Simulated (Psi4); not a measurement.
Someone meant to run B3LYP/3-21G run with Psi4 on C$_{4}$H$_{9}$O$_{2}$ (SMILES C1C[OH+]CCO1), charge +1, singlet, at a GFN2-xTB geometry.

The Psi4 input:
```
memory 2 GB

molecule mol {
1 1
C     1.337252    0.066564   -0.446329
C     0.743888   -1.180282    0.207266
O    -0.362066   -0.800656    1.093660
C    -1.362935   -0.015201    0.362724
C    -0.696483    1.191227   -0.296264
O     0.341247    0.769764   -1.144290
H     2.090367   -0.218549   -1.182432
H     1.809521    0.709140    0.313708
H     1.472889   -1.724338    0.808508
H     0.312505   -1.845714   -0.543785
H     0.002574   -0.237141    1.812129
H    -1.782150   -0.687363   -0.389224
H    -2.137074    0.271984    1.074880
H    -0.317011    1.885120    0.470621
H    -1.415390    1.720146   -0.923748
}

set {
  basis 3-21g
  reference rks
  scf_type conv
}

energy('b3lyp')
print_variables()
```

The log (banner, timings and long lists left out):

```
Traceback (most recent call last):
  File "psi4", line 375, in <module>
  File "<string>", line 36, in <module>

RuntimeError:
Fatal Error: CONV is not a valid choice
The most recent 5 function calls were:

psi::PsiException::PsiException(std::__cxx11::basic_string<char, std::char_traits<char>, std::allocator<char> >, char const*, int)
psi::Data::assign(std::__cxx11::basic_string<char, std::char_traits<char>, std::allocator<char> >)
psi::Options::set_global_str(std::__cxx11::basic_string<char, std::char_traits<char>, std::allocator<char> > const&, std::__cxx11::basic_string<char, std::char_traits<char>, std::allocator<char> > const&)

Printing out the relevant lines from the Psithon --> Python processed input file:
    H    -1.415390    1.720146   -0.923748
    ""","mol")
    core.IO.set_default_namespace("mol")
    core.set_global_option("BASIS", "3-21g")
    core.set_global_option("REFERENCE", "rks")
--> core.set_global_option("SCF_TYPE", "conv")
    energy('b3lyp')
    print_variables()

!----------------------------------------------------------------------------------!
!                                                                                  !
! Fatal Error: CONV is not a valid choice                                          !
! The most recent 5 function calls were:                                           !
! psi::PsiException::PsiException(std::__cxx11::basic_string<char,                 !
!     std::char_traits<char>, std::allocator<char> >, char const*, int)            !
! psi::Data::assign(std::__cxx11::basic_string<char, std::char_traits<char>,       !
!     std::allocator<char> >)                                                      !
! psi::Options::set_global_str(std::__cxx11::basic_string<char,                    !
!     std::char_traits<char>, std::allocator<char> > const&,                       !
!     std::__cxx11::basic_string<char, std::char_traits<char>,                     !
!     std::allocator<char> > const&)                                               !
!                                                                                  !
!----------------------------------------------------------------------------------!
```

Question: Find the mistake and give the fix.

Answer: scf_type has a value that isn't offered. The program stops before any SCF cycle: `Fatal Error: CONV is not a valid choice`. Mend: df, pk, direct or cd, or the default.
```diff
   reference rks
-  scf_type conv
 }
```
The mended run converges to -306.28657 Eh.
